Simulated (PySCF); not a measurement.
**Where the electron goes**

C₇H₁₄GeO.
Atom-mapped SMILES: `[GeH3:1][O:2][CH:3]1[CH2:4][C:5]2([CH2:6][CH2:7][CH2:8]2)[CH2:9]1` (hydrogens: H10, H11, H12 on Ge1; H13 on C3; H14, H15 on C4; H16, H17 on C6; H18, H19 on C7; H20, H21 on C8; H22, H23 on C9)

Structure used (PBE0-D3(BJ)/def2-SVP), in Å, numbered top down from 1:
```xyz
23
C7H14GeO angstrom
Ge     3.284   -0.141   -0.040
O      1.766   -0.927   -0.551
C      0.586   -0.686    0.152
C     -0.666   -1.372   -0.399
C     -1.464   -0.111   -0.020
C     -2.296   -0.147    1.286
C     -3.556    0.266    0.496
C     -2.712    0.351   -0.794
C     -0.135    0.665   -0.017
H      4.360   -0.743   -0.950
H      3.534   -0.468    1.447
H      3.171    1.385   -0.232
H      0.710   -0.918    1.230
H     -0.570   -1.464   -1.493
H     -0.973   -2.340    0.025
H     -1.972    0.582    2.044
H     -2.349   -1.137    1.766
H     -4.012    1.214    0.815
H     -4.348   -0.497    0.473
H     -3.018   -0.329   -1.604
H     -2.619    1.363   -1.216
H      0.080    1.075   -1.017
H      0.007    1.452    0.741
```

The calculation used TDDFT B3LYP/def2-SVPD, vertical, gas phase, core orbitals frozen in the response (PySCF). The B3LYP/def2-SVPD calculation is non-relativistic and has no spin–orbit coupling, an omission that weighs most on germanium.

Frontier orbitals with the atoms that hold most of them (Löwdin shares over 4%, at most four atoms; ? is withheld):

```
orbital  ε (eV)                               atoms
 LUMO+2    0.51      C7 15%, C8 12%, C6 10%, H18 7%
 LUMO+1    0.07  Ge1 46%, H10 12%, H12 12%, H11 11%
   LUMO   -0.06   Ge1 41%, O2 13%, H11 12%, H12 11%
   HOMO   -7.14                                   ?
 HOMO-1   -7.76                                   ?
 HOMO-2   -8.11      C5 19%, C6 15%, C9 12%, C8 12%
 HOMO-3   -8.12      C5 19%, C6 16%, C8 13%, C4 11%
```

Which atoms hold the HOMO, and with what shares?

O2 (bonded to C and Ge) 39%; C9 (bonded to 2 C and 2 H) 13%; C3 (bonded to 2 C, O and H) 12%; C5 (bonded to 4 C) 6%. By element: oxygen 39%, carbon 31% or more.

Give the leading atoms of the HOMO-1.

O2 (bonded to C and Ge) 30%; C4 (bonded to 2 C and 2 H) 17%; C3 (bonded to 2 C, O and H) 14%; C9 (bonded to 2 C and 2 H) 6%. By element: carbon 37% or more, oxygen 30%.

How does S1 compare with the orbital gap of 7.08 eV?

S1 is at 6.07 eV (f = 0.0040), 1.01 eV below the gap, made of HOMO→LUMO (95%). 

Give energy, strength and leading configuration of S1, S2, S3 and S5, and follow the Löwdin shares of the leading atoms from the occupied to the empty orbital.

- S1 (6.07 eV, f 0.0040), HOMO→LUMO (95%): O2 39% → 13%, C9 13% → at most 12%, Ge1 at most 6% → 41%
- S2 (6.42 eV, f 0.0085), HOMO→LUMO+1 (98%): O2 39% → at most 12%, C9 13% → at most 12%, Ge1 at most 6% → 46%, H10 at most 6% → 12%
- S3 (6.84 eV, f 0.060), HOMO-1→LUMO (88%): O2 30% → 13%, C4 17% → at most 12%, Ge1 at most 6% → 41%
- S5 (7.12 eV, f 0.035), HOMO-1→LUMO+1 (89%): O2 30% → at most 12%, C4 17% → at most 12%, Ge1 at most 6% → 46%, H10 at most 6% → 12%

One conformer stands for the species.

The TDDFT B3LYP/def2-SVPD run behind this (23 atoms in its input) took 11 min of wall time on one thread of Arm Neoverse V1, with a peak memory of 1.4 GiB. The host was shared, so the time is rough.
